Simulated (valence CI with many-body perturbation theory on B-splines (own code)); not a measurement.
## Cf XLIX: key properties

Method: relativistic CI+MBPT: four valence electrons over a frozen Dirac-Fock core [Kr] 4d10, a basis of 7 s, 7 p, 7 d, 7 f, 4 g, 2 h functions for each j, with the one-electron correlation potential Σ1 (screened to all orders), the two-electron term Σ2, the three-electron term Σ3, Breit, model QED; selected single and double excitations, second order for the rest, scaled by the run's own slope (own B-spline code, finite nucleus).

The last digits are not significant, and no measured levels were compared; by estimate large intervals hold to a few tenths of a per cent, small ones and those within an open d or f shell to about a per cent. The list stops below the first excitations out of the core.

Levels are named by their leading jj configuration (3d3/2^4 stands for four electrons in 3d with j = 3/2), which in mixed levels can hold well under half, so a name can repeat and another be missing.

Rates and lifetimes use the calculated energies. Strong lines usually hold to 10 to 20 %, long lifetimes can be off by a factor of two.

Question: What is the ground level?

Answer: (4f5/2^4) J=4, composition 41 % 4f⁴ ⁵I + 38 % 4f⁴ ³H + 8 % 4f⁴ ¹G, g = 0.765.

Question: Name the longest-lived excited levels whose lifetime is computed, and their main decay.

Answer: (4f5/2^4) J=2 at 49277 cm⁻¹ lives 27.4 s, mostly by E2 to (4f5/2^4) J=4; (4f5/2^3 4f7/2) J=8 at 191970 cm⁻¹ lives 574 ms, mostly by M1 to (4f5/2^3 4f7/2) J=7; (4f5/2^4) J=0 at 152400 cm⁻¹ lives 149 ms, mostly by E2 to (4f5/2^4) J=2.

Question: What is the ionisation energy?

Answer: 2533.9 eV; NIST lists 2490 ± 120 eV (theoretical).

Question: How well does LS coupling describe the low levels?

Answer: Among the lowest 20 levels the leading LS term, summed over configurations, holds 40 % on average. For single configurations the figures are 40 % in LS and 91 % in jj coupling. Terms mix most in the J = 5 level at 227410 cm⁻¹, where the leading one holds 24 %.

Time and hardware: the run behind this needed 2.8 min of wall time on one thread of Intel Xeon at 2.3 GHz. The host was shared with other jobs, which can slow a run.
